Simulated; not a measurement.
Values are calculated unless marked as measured or tabulated.
Isoelectronic series with 83 electrons, all held in the configuration [Hg] 6p3, which need not be the ground one along the series. Level of theory: Dirac Kohn-Sham, LDA (Slater exchange, Perdew-Wang correlation), spin-unpolarised, spherical densities, point nucleus; open shells fill j = l - 1/2 first (a radial shooting solver on a logarithmic mesh with Libxc functionals). Total energies (hartree) and mean radii <r> (bohr):

ion   E (hartree)  6p3/2  6p1/2
Bi    -21569.9993  3.238  2.772
Po+   -22235.7106  2.731  2.418
At2+  -22914.6184  2.436  2.186
Rn3+  -23606.8696  2.228  2.014
Fr4+  -24312.6285  2.068  1.878
Ra5+  -25032.0735  1.939  1.765
Ac6+  -25765.3960  1.830  1.669
Th7+  -26512.8001  1.737  1.586

Cost: 8 timed runs behind this took 0.16 to 0.17 s of wall time each (median 0.17 s), on one thread (processor not recorded).
